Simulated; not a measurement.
A set of 12 reactions (substitution), with CCSD(T)/CBS values in kJ/mol:

```tsv
reaction	ΔE
`O=COC=O` + `OC(F)(F)F` → `O=COC(F)(F)F` + `O=CO`	-20.8
`FCC=[Se]` + H₂Te → `[Se]=C[TeH]` + `CF`	-17.5
`CC(F)[SiH2][SiH3]` + `BN` → `BNC(C)F` + `[SiH3][SiH3]`	6.3
`COB(C)Br` + `CC(=N)[SiH3]` → `C/N=C(\C)[SiH3]` + `CB(O)Br`	-24.9
`CNCNC` + `SS` → `CNCSS` + CH₃NH₂	-34.0
`C=[CH][GeH3]` + `N=O` → `C=CN=O` + GeH₄	-10.0
`N=C([SiH3])[TeH]` + `O[SiH3]` → `N=C([SiH3])O[SiH3]` + H₂Te	-4.1
`CN(C)P` + `O[SiH2][SiH](O)F` → `CO[SiH2][SiH](O)F` + `CNP`	37.9
`C[NH][GeH2][F]` + `OB(F)O[SiH3]` → `COB(F)O[SiH3]` + `[NH2][GeH2][F]`	14.1
`[CH3][AlH][C]#N` + `OBO` → `N#COBO` + `[CH3][AlH2]`	186.0
`OCC(F)[SiH3]` + `OCO` → `OCOCO` + `FC[SiH3]`	31.4
`C#C[SiH](F)CF` + `[NH2][AlH2]` → `FC[NH][AlH2]` + `C#C[SiH2]F`	19.5
```

Isolated molecules relaxed with PBE0-D4/def2-TZVP; ΔE leaves out vibrations. CBS: MP2 limit from def2 TZ/QZ plus the TZ coupled-cluster correction, frozen cores. This one scheme is used for every species. DFT in def2-TZVPP. B3LYP here is the variant with VWN-RPA as its local correlation; programs differ in this. Elements past krypton have def2 core potentials. For Br, Ge, Se, Te outer-core shells are correlated without core-valence functions, which leaves a few kJ/mol of doubt a bond. Scalar relativity is left out up to krypton. Each species was taken in one conformer, which may not be the lowest.

Task: Give the mean, mean absolute and largest difference (level minus CCSD(T)/CBS, kJ/mol) for: PBE-D4, PBE0-D4, ωB97X-V, B2PLYP, PBE, r2SCAN, PBE0, B3LYP, HF/def2-TZVPP, MP2/def2-TZVPP, CCSD(T)/def2-TZVPP, MP2/def2-QZVPP, SCS-MP2/def2-QZVPP, MP2/CBS(def2). (An estimate is asked.)

Result: Computed: 
```
             level  mean  mean absolute  largest
            PBE-D4  -5.9            6.3    -26.5
           PBE0-D4  -4.6            5.3    -21.6
           ωB97X-V  -3.6            7.2    -19.3
            B2PLYP  -3.9            4.5    -12.0
               PBE  -6.3            6.5    -26.1
            r2SCAN  -5.8            5.8    -23.3
              PBE0  -4.9            6.1    -21.4
             B3LYP  -5.6            7.4    -19.4
     HF/def2-TZVPP  -4.8           12.7    -26.2
    MP2/def2-TZVPP  -0.6            2.4     -5.2
CCSD(T)/def2-TZVPP  -1.1            3.2     -8.0
    MP2/def2-QZVPP   0.0            3.3     -9.2
SCS-MP2/def2-QZVPP  -0.6            1.6     -4.8
     MP2/CBS(def2)   0.5            4.4    -11.4
```

The largest T1 diagnostic in the set is 0.017, for `O=COC=O` (customary mark 0.02).

CCSD(T)/CBS is a level of theory with its own doubt, and the functionals carry their triple-zeta basis error, so these figures describe this set and don't rank the functionals.

Wall times of runs on species here (3 to 15 atoms): PBE-D4/def2-TZVPP single point (47 runs), 0.3 to 5.5 s each on 2 to 4 threads, plus one NVIDIA H100 GPU for one of the runs; wB97X-V/def2-TZVPP single point (47 runs), 0.75 to 18 s each on 2 to 4 threads, plus one NVIDIA H100 GPU for one of the runs; MP2/def2-QZVPP single point (33 runs), 4.3 to 47 s each on 2 to 4 threads, plus one NVIDIA H100 GPU for one of the runs; PBE0-D4/def2-TZVP vibrational analysis (36 runs), 1.5 s to 5.1 min each on 2 to 4 threads. They ran on various AMD EPYC, Arm Neoverse and Intel Xeon processors (where recorded). Some hosts and some GPUs were shared, and the program was a development build.
